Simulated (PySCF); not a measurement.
Isomers of [C5H4BrO]+ (charge +1). Method used: PySCF, PBE0/def2-SVP geometry optimisation, gas phase. Energies are electronic, without zero-point or thermal terms, for one conformer each. No frequencies were run at this level. Point groups hold within 0.08 Å.

Question: Rank from lowest to highest electronic energy at this level (kcal/mol).
A. `Brc1cccc[o+]1`
B. `Brc1cc[o+]cc1`

Answer: B (0.0), A (2.0).

Neighbours under 5.0 kcal/mol apart (Brc1cc[o+]cc1 and Brc1cccc[o+]1) can change places with a better method, another conformer or zero-point energy.

| SMILES | E (Eh) | E rel (kcal/mol) | dipole about centre of mass (D) | point group | A, B, C (MHz) |
| --- | --- | --- | --- | --- | --- |
| Brc1cc[o+]cc1 | -2840.91190 | 0.0 | 5.68 | C2v | 5946, 986.3, 846.0 |
| Brc1cccc[o+]1 | -2840.90864 | 2.0 | 6.89 | Cs | 5862, 1043, 885.4 |

Question: As an exercise, what shares would exp(−E/RT) give at 500 K from these electronic energies alone (no entropy, no degeneracies)?

Answer: RT = 0.994 kcal/mol: Brc1cc[o+]cc1 88.6 %, Brc1cccc[o+]1 11.4 %.

Run times: of two timed runs behind this (PBE0/def2-SVP geometry optimisation; inputs of 11 atoms), the shorter took 45 s of wall time and the longer 53 s, on one thread of Arm Neoverse V1 or Intel Xeon Platinum 8488C. The hosts were shared, so the times are rough.
